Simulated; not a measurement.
Relaxation of CH₄AlCl₂F (9 atoms, charge 0, multiplicity 1), to a largest force component of 0.03 eV/Å in at most 50 steps.

Level of theory: RKS PBE0/def2-SVP.

```xyz
9
Properties=species:S:1:pos:R:3:forces:R:3
Al 0.129 -0.633 -0.517 0.04 -0.59 0.82
F -0.030 0.063 2.269 -0.02 0.13 -0.39
Cl 1.879 0.358 -1.102 0.05 -0.01 0.00
C -1.643 -0.071 -1.043 -0.01 -0.13 -0.05
H -2.372 -0.869 -0.829 -0.03 0.03 -0.01
H -1.960 0.835 -0.503 0.06 0.00 0.04
H -1.680 0.157 -2.121 0.02 -0.02 0.04
Cl 0.452 -2.530 0.550 -0.15 0.85 -0.39
H 0.169 -0.823 2.445 0.06 -0.27 -0.05
```

Q: Where does it end, and by what steps?

A: It converged. The force dipped under the threshold on the way, but the program's further checks kept it going. After 18 steps the energy has fallen by 0.443 eV; H9 moved furthest, 0.52 Å. Joined: Al1–F2 (2.88 → 2.02 Å).

| step | energy less start (eV) | largest force component (eV/Å) | accepted |
| --- | --- | --- | --- |
| 0 | 0.0000 | 0.851 | yes |
| 1 | -0.1548 | 0.612 | yes |
| 2 | -0.3195 | 0.509 | yes |
| 3 | -0.3931 | 0.828 | yes |
| 4 | -0.4249 | 0.112 | yes |
| 5 | -0.4308 | 0.069 | yes |
| 6 | -0.4320 | 0.203 | yes |
| 7 | -0.4350 | 0.213 | yes |
| 8 | -0.4334 | 0.338 | no |
| 9 | -0.4384 | 0.075 | yes |
| 10 | -0.4392 | 0.116 | yes |
| 11 | -0.4403 | 0.062 | yes |
| 12 | -0.4411 | 0.112 | yes |
| 13 | -0.4419 | 0.026 | yes |
| 14 | -0.4423 | 0.013 | yes |
| 15 | -0.4420 | 0.088 | no |
| 16 | -0.4425 | 0.013 | yes |
| 17 | -0.4426 | 0.045 | yes |
| 18 | -0.4427 | 0.018 | yes |

```xyz
9
Properties=species:S:1:pos:R:3
Al 0.097 -0.465 -0.190
F -0.039 -0.115 1.792
Cl 1.853 0.569 -0.729
C -1.638 -0.056 -0.933
H -2.444 -0.600 -0.416
H -1.855 1.023 -0.871
H -1.678 -0.336 -1.999
Cl 0.479 -2.496 0.520
H 0.169 -1.038 1.974
```

Whether the end is a true minimum wasn't checked by a vibrational analysis.

Time of the run: 52 s on 2 threads of Arm Neoverse V2 (shared host), peak memory 0.23 GiB.
